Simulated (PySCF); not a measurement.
Metal–ligand bonds in Hf(F)3–Y. Gas-phase values, no solvent. One relaxed conformer stands for each flexible species; it need not be the lowest. Multiplicities are imposed; where one is given, others were not computed. Strings in code marks are SMILES.

All values below come from PBE-D3(BJ)/def2-TZVP // PBE-D3(BJ)/def2-SVP (PySCF). 

```tsv
species	HOMO (eV)	LUMO (eV)
Y = Cl ([Hf(F)3(Cl)])	-8.57	-2.18
Y = F ([Hf(F)4])	-10.09	-1.71
Y = Br	-7.99	-2.28
Y = OH ([Hf(F)3(OH)])	-8.44	-1.36
Y = NH2	-6.68	-1.57
Y = CH3 ([Hf(F)3(CH3)])	-7.23	-1.74
Y = OCH3 ([Hf(F)3(OCH3)])	-7.51	-1.26
Y = N(CH3)2 ([Hf(F)3(N(CH3)2)])	-5.73	-1.44
```
